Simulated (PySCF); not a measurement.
PySCF input file for B(H)2(Me) (CH5B), SMILES CB, r2SCAN/def2-TZVPD. Geometry optimised at B3LYP-D3(BJ)/def2-TZVP.

```python
import numpy as np
from pyscf import gto, scf, dft, lo
from pyscf.data import radii
from pyscf.prop.polarizability import rks as pol

mol = gto.M(
    atom='''
    B     0.87027273    0.02093726    0.00000000
    H     1.48384851   -0.00878475    1.02426301
    H     1.48384850   -0.00878475   -1.02426301
    C    -0.68095852    0.01636221   -0.00000000
    H    -0.94507084   -1.05590928    0.00000000
    H    -1.14411936    0.43530961   -0.89466175
    H    -1.14411936    0.43530961    0.89466176
    ''',
    basis='def2-TZVPD',
    charge=0,
    spin=0,
    symmetry=True,
    max_memory=1600,
    verbose=4,
)
mf = dft.RKS(mol, xc='r2scan').density_fit(auxbasis='def2-universal-jkfit')
mf.grids.level = 4
mf.conv_tol = 1e-10
mf.max_cycle = 100
mf.kernel()
mf.analyze()

# [left out here: the lines that compute and print the populations, bond orders and multipoles]
```

Log of the run:

```
PySCF version 2.14.0

[INPUT] verbose = 4
[INPUT] num. atoms = 7
[INPUT] num. electrons = 16
[INPUT] charge = 0
[INPUT] spin (= nelec alpha-beta = 2S) = 0
[INPUT] symmetry True subgroup None
[INPUT] Mole.unit = angstrom
[INPUT] Symbol           X                Y                Z      unit          X                Y                Z       unit  Magmom
[INPUT]  1 B      0.870272730000   0.020937260000   0.000000000000 AA    1.644577113378   0.039565687199   0.000000000000 Bohr   0.0
[INPUT]  2 H      1.483848510000  -0.008784750000   1.024263010000 AA    2.804067294244  -0.016600771573   1.935576568423 Bohr   0.0
[INPUT]  3 H      1.483848500000  -0.008784750000  -1.024263010000 AA    2.804067275347  -0.016600771573  -1.935576568423 Bohr   0.0
[INPUT]  4 C     -0.680958520000   0.016362210000   0.000000000000 AA   -1.286825104989   0.030920095693   0.000000000000 Bohr   0.0
[INPUT]  5 H     -0.945070840000  -1.055909280000   0.000000000000 AA   -1.785925055913  -1.995379351587   0.000000000000 Bohr   0.0
[INPUT]  6 H     -1.144119360000   0.435309610000  -0.894661750000 AA   -2.162072244213   0.822615942291  -1.690665681624 Bohr   0.0
[INPUT]  7 H     -1.144119360000   0.435309610000   0.894661760000 AA   -2.162072244213   0.822615942291   1.690665700521 Bohr   0.0

nuclear repulsion = 31.8749852078417
point group symmetry = Cs
symmetry origin: [-2.36215769e-09 -1.38777878e-17  1.18107882e-09]
symmetry axis x: [ 1.00000000e+00  2.59981620e-10 -1.11134262e-10]
symmetry axis y: [ 2.59981620e-10 -1.00000000e+00  1.97761652e-09]
symmetry axis z: [1.11134261e-10 1.97761654e-09 1.00000000e+00]
num. orbitals of irrep A' = 75
num. orbitals of irrep A" = 44
number of shells = 51
number of NR pGTOs = 159
number of NR cGTOs = 119
basis = def2-TZVPD
ecp = {}


[settings echo left out]
init E= -65.7033751791222
HOMO (A") = -0.368059623328808  LUMO (A') = -0.134501957334468  gap/eV = 6.35543
cycle= 1 E= -65.8727719402331  delta_E= -0.169  |g|= 0.374  |ddm|= 1.77
HOMO (A') = -0.227893413040533  LUMO (A') = -0.029233384280591  gap/eV = 5.40581
cycle= 2 E= -65.8524280947563  delta_E= 0.0203  |g|= 0.464  |ddm|= 0.789
HOMO (A") = -0.284142873461542  LUMO (A') = -0.0629348695951428  gap/eV = 6.01938
cycle= 3 E= -65.9104261959066  delta_E= -0.058  |g|= 0.0219  |ddm|= 0.372
HOMO (A") = -0.291520161278496  LUMO (A') = -0.0675880706361873  gap/eV = 6.09350
cycle= 4 E= -65.9105645830945  delta_E= -0.000138  |g|= 0.00801  |ddm|= 0.0332
HOMO (A") = -0.290220298229536  LUMO (A') = -0.066005950896745  gap/eV = 6.10118
cycle= 5 E= -65.9105861322759  delta_E= -2.15e-05  |g|= 0.00237  |ddm|= 0.0122
HOMO (A") = -0.290384787346076  LUMO (A') = -0.0663211791824239  gap/eV = 6.09708
cycle= 6 E= -65.9105878367327  delta_E= -1.7e-06  |g|= 0.000179  |ddm|= 0.00289
HOMO (A") = -0.290438994659077  LUMO (A') = -0.0663628902783842  gap/eV = 6.09742
cycle= 7 E= -65.9105878475459  delta_E= -1.08e-08  |g|= 2.11e-05  |ddm|= 0.001
HOMO (A") = -0.29044482277323  LUMO (A') = -0.0663648845886584  gap/eV = 6.09753
cycle= 8 E= -65.910587847701  delta_E= -1.55e-10  |g|= 6.92e-06  |ddm|= 9.3e-05
HOMO (A") = -0.290445145268681  LUMO (A') = -0.0663656019817758  gap/eV = 6.09751
cycle= 9 E= -65.9105878477174  delta_E= -1.63e-11  |g|= 2.54e-06  |ddm|= 2.94e-05
HOMO (A") = -0.290445008777802  LUMO (A') = -0.0663653729207354  gap/eV = 6.09752
Extra cycle  E= -65.9105878477185  delta_E= -1.12e-12  |g|= 2.12e-06  |ddm|= 9.18e-06
converged SCF energy = -65.9105878477185
**** SCF Summaries ****
Total Energy =                         -65.910587847718475
Nuclear Repulsion Energy =              31.874985207841661
One-electron Energy =                 -149.906510384867317
Two-electron Energy =                   52.120937329307182
Two-electron Coulomb Energy =           63.407924082883838
DFT Exchange-Correlation Energy =      -11.286986753576654
HOMO-LUMO gap [eV] =                     6.097517470527667
Wave-function symmetry = A'
occupancy for each irrep:     A'   A"
                               6    2
**** MO energy ****
MO #1 (A' #1), energy= -10.0127712890799 occ= 2
MO #2 (A' #2), energy= -6.62806851804173 occ= 2
MO #3 (A' #3), energy= -0.672658173455506 occ= 2
MO #4 (A' #4), energy= -0.451531412503975 occ= 2
MO #5 (A" #1), energy= -0.387206697443543 occ= 2
MO #6 (A' #5), energy= -0.374828086722964 occ= 2
MO #7 (A' #6), energy= -0.306669060474672 occ= 2
MO #8 (A" #2), energy= -0.290445008777802 occ= 2
MO #9 (A' #7), energy= -0.0663653729207354 occ= 0
MO #10 (A' #8), energy= 0.0261512236806887 occ= 0
MO #11 (A' #9), energy= 0.0627574304393903 occ= 0
MO #12 (A" #3), energy= 0.0930633838688644 occ= 0
MO #13 (A' #10), energy= 0.0935874819930511 occ= 0
MO #14 (A' #11), energy= 0.110553904398775 occ= 0
MO #15 (A" #4), energy= 0.118331177837152 occ= 0
MO #16 (A' #12), energy= 0.124022430997223 occ= 0
MO #17 (A" #5), energy= 0.154582670358873 occ= 0
MO #18 (A' #13), energy= 0.165411749606449 occ= 0
MO #19 (A" #6), energy= 0.172332966344252 occ= 0
[...]
MO #80 (A' #51), energy= 1.96029458196777 occ= 0
MO #81 (A' #52), energy= 2.03202350312839 occ= 0
MO #82 (A" #30), energy= 2.04587759981634 occ= 0
MO #83 (A" #31), energy= 2.05271198966428 occ= 0
MO #84 (A' #53), energy= 2.08713309395335 occ= 0
MO #85 (A' #54), energy= 2.11507643707277 occ= 0
MO #86 (A' #55), energy= 2.22689072775785 occ= 0
MO #87 (A' #56), energy= 2.29764577124888 occ= 0
MO #88 (A" #32), energy= 2.30004195263905 occ= 0
MO #89 (A' #57), energy= 2.33824119500466 occ= 0
MO #90 (A' #58), energy= 2.43205272062198 occ= 0
MO #91 (A" #33), energy= 2.44729843808816 occ= 0
MO #92 (A' #59), energy= 2.48583869107437 occ= 0
MO #93 (A' #60), energy= 2.54978906274087 occ= 0
MO #94 (A" #34), energy= 2.57899342925041 occ= 0
MO #95 (A" #35), energy= 2.61705789405863 occ= 0
MO #96 (A' #61), energy= 2.74995045012035 occ= 0
MO #97 (A" #36), energy= 2.75847970278456 occ= 0
MO #98 (A' #62), energy= 2.76324497556228 occ= 0
MO #99 (A" #37), energy= 2.95480288398748 occ= 0
MO #100 (A' #63), energy= 2.96118105268456 occ= 0
MO #101 (A" #38), energy= 3.05454782852635 occ= 0
MO #102 (A' #64), energy= 3.15880675495375 occ= 0
MO #103 (A' #65), energy= 3.18970061859801 occ= 0
MO #104 (A" #39), energy= 3.19477721919853 occ= 0
MO #105 (A' #66), energy= 3.29310891052741 occ= 0
MO #106 (A" #40), energy= 3.39126589805719 occ= 0
MO #107 (A" #41), energy= 3.46090040106041 occ= 0
MO #108 (A' #67), energy= 3.47581798702985 occ= 0
MO #109 (A' #68), energy= 3.74033738851155 occ= 0
MO #110 (A" #42), energy= 3.7685422830639 occ= 0
MO #111 (A' #69), energy= 3.82765370017809 occ= 0
MO #112 (A' #70), energy= 3.85920704963351 occ= 0
MO #113 (A' #71), energy= 3.89645913215147 occ= 0
MO #114 (A" #43), energy= 3.9615288527485 occ= 0
MO #115 (A" #44), energy= 4.47787965743217 occ= 0
MO #116 (A' #72), energy= 4.51930455516043 occ= 0
MO #117 (A' #73), energy= 4.68023363874003 occ= 0
MO #118 (A' #74), energy= 14.8094548172183 occ= 0
MO #119 (A' #75), energy= 22.4689933982934 occ= 0
 ** Mulliken pop on meta-lowdin orthogonal AOs  **
 ** Mulliken pop  **
pop of  0 B 1s            1.99976
pop of  0 B 2s            0.91985
pop of  0 B 3s            0.00326
pop of  0 B 4s            0.00017
pop of  0 B 5s            0.00014
pop of  0 B 6s            0.00017
pop of  0 B 2px           0.89494
pop of  0 B 2py           0.10462
pop of  0 B 2pz           1.00972
pop of  0 B 3px           0.00577
pop of  0 B 3py           0.00107
pop of  0 B 3pz           0.00539
pop of  0 B 4px           0.00076
pop of  0 B 4py           0.00001
pop of  0 B 4pz           0.00010
pop of  0 B 3dxy          0.00016
pop of  0 B 3dyz          0.00004
pop of  0 B 3dz^2         0.00165
pop of  0 B 3dxz          0.00102
pop of  0 B 3dx2-y2       0.00127
pop of  0 B 4dxy          0.00014
pop of  0 B 4dyz          0.00000
pop of  0 B 4dz^2         0.00019
pop of  0 B 4dxz          0.00058
pop of  0 B 4dx2-y2       0.00007
pop of  0 B 5dxy          0.00017
pop of  0 B 5dyz          0.00001
pop of  0 B 5dz^2         0.00013
pop of  0 B 5dxz          0.00005
pop of  0 B 5dx2-y2       0.00013
pop of  0 B 4f-3          0.00001
pop of  0 B 4f-2          0.00001
pop of  0 B 4f-1          0.00001
pop of  0 B 4f+0          0.00005
pop of  0 B 4f+1          0.00062
pop of  0 B 4f+2          0.00022
pop of  0 B 4f+3          0.00015
pop of  1 H 1s            0.99106
pop of  1 H 2s            0.00325
pop of  1 H 3s            0.00080
pop of  1 H 2px           0.00065
pop of  1 H 2py           0.00002
pop of  1 H 2pz           0.00087
pop of  1 H 3px           0.00088
pop of  1 H 3py           0.00014
pop of  1 H 3pz           0.00051
pop of  2 H 1s            0.99106
pop of  2 H 2s            0.00325
pop of  2 H 3s            0.00080
pop of  2 H 2px           0.00065
pop of  2 H 2py           0.00002
pop of  2 H 2pz           0.00087
pop of  2 H 3px           0.00088
pop of  2 H 3py           0.00014
pop of  2 H 3pz           0.00051
pop of  3 C 1s            1.99990
pop of  3 C 2s            1.03528
pop of  3 C 3s            0.00212
pop of  3 C 4s            0.00127
pop of  3 C 5s            0.00010
pop of  3 C 6s            0.00020
pop of  3 C 2px           1.19363
pop of  3 C 2py           1.09875
pop of  3 C 2pz           1.12556
pop of  3 C 3px           0.00085
pop of  3 C 3py           0.00093
pop of  3 C 3pz           0.00199
pop of  3 C 4px           0.00018
pop of  3 C 4py           0.00010
pop of  3 C 4pz           0.00031
pop of  3 C 3dxy          0.00005
pop of  3 C 3dyz          0.00026
pop of  3 C 3dz^2         0.00094
pop of  3 C 3dxz          0.00048
pop of  3 C 3dx2-y2       0.00074
pop of  3 C 4dxy          0.00010
pop of  3 C 4dyz          0.00021
pop of  3 C 4dz^2         0.00018
pop of  3 C 4dxz          0.00055
pop of  3 C 4dx2-y2       0.00019
pop of  3 C 5dxy          0.00003
pop of  3 C 5dyz          0.00005
pop of  3 C 5dz^2         0.00006
pop of  3 C 5dxz          0.00007
pop of  3 C 5dx2-y2       0.00014
pop of  3 C 4f-3          0.00021
pop of  3 C 4f-2          0.00004
pop of  3 C 4f-1          0.00083
pop of  3 C 4f+0          0.00001
pop of  3 C 4f+1          0.00075
pop of  3 C 4f+2          0.00002
pop of  3 C 4f+3          0.00050
pop of  4 H 1s            0.83522
pop of  4 H 2s            0.00340
pop of  4 H 3s            0.00201
pop of  4 H 2px           0.00025
pop of  4 H 2py           0.00064
pop of  4 H 2pz           0.00016
pop of  4 H 3px           0.00040
pop of  4 H 3py           0.00007
pop of  4 H 3pz           0.00076
pop of  5 H 1s            0.86254
pop of  5 H 2s            0.00366
pop of  5 H 3s            0.00216
pop of  5 H 2px           0.00021
pop of  5 H 2py           0.00016
pop of  5 H 2pz           0.00052
pop of  5 H 3px           0.00038
pop of  5 H 3py           0.00036
pop of  5 H 3pz           0.00038
pop of  6 H 1s            0.86254
pop of  6 H 2s            0.00366
pop of  6 H 3s            0.00216
pop of  6 H 2px           0.00021
pop of  6 H 2py           0.00016
pop of  6 H 2pz           0.00052
pop of  6 H 3px           0.00038
pop of  6 H 3py           0.00036
pop of  6 H 3pz           0.00038
 [note: PySCF takes these on meta-Lowdin orbitals]
 ** Mulliken atomic charges  **
charge of    0B =      0.04759
charge of    1H =      0.00182
charge of    2H =      0.00182
charge of    3C =     -0.46758
charge of    4H =      0.15708
charge of    5H =      0.12963
charge of    6H =      0.12963
Dipole moment(X, Y, Z, Debye): -0.71642, -0.09993,  0.00000
Mulliken charges [-0.0504 -0.0105 -0.0105 -0.4772  0.1631  0.1927  0.1927] spin [0. 0. 0. 0. 0. 0. 0.]
lowdin charges [-0.0349  0.01    0.01   -0.1513  0.0703  0.048   0.048 ] spin [0. 0. 0. 0. 0. 0. 0.]
meta_lowdin charges [ 0.0476  0.0018  0.0018 -0.4676  0.1571  0.1296  0.1296] spin [0. 0. 0. 0. 0. 0. 0.]
IAO charges [ 9.050e-02  1.000e-04  1.000e-04 -5.985e-01  1.872e-01  1.603e-01
  1.603e-01] spin [0. 0. 0. 0. 0. 0. 0.]
bond order B1-H2: Mayer 0.975, Wiberg (Lowdin) 0.881
bond order B1-H3: Mayer 0.975, Wiberg (Lowdin) 0.881
bond order H2-H3: Mayer -0.020, Wiberg (Lowdin) 0.141
bond order B1-C4: Mayer 1.040, Wiberg (Lowdin) 1.438
bond order H2-C4: Mayer -0.014, Wiberg (Lowdin) 0.196
bond order H3-C4: Mayer -0.014, Wiberg (Lowdin) 0.196
bond order B1-H5: Mayer 0.102, Wiberg (Lowdin) 0.228
bond order C4-H5: Mayer 0.946, Wiberg (Lowdin) 0.858
bond order B1-H6: Mayer 0.056, Wiberg (Lowdin) 0.197
bond order C4-H6: Mayer 0.960, Wiberg (Lowdin) 0.901
bond order H5-H6: Mayer 0.014, Wiberg (Lowdin) 0.120
bond order B1-H7: Mayer 0.056, Wiberg (Lowdin) 0.197
bond order C4-H7: Mayer 0.960, Wiberg (Lowdin) 0.901
bond order H5-H7: Mayer 0.014, Wiberg (Lowdin) 0.120
bond order H6-H7: Mayer 0.009, Wiberg (Lowdin) 0.119
dipole / D [-0.7164 -0.0999  0.    ] traceless quadrupole (Buckingham) / D A [[-1.7929  0.2736 -0.    ]
 [ 0.2736  2.4123  0.    ]
 [-0.      0.     -0.6194]]
ESP charges [ 0.5142 -0.182  -0.182  -0.5502  0.1422  0.1289  0.1289]
Isotropic polarizability 29.8953694631
Polarizability anisotropy 7.66893202438
```

The run converged.

Cost: about 30 core-seconds (a rough figure).
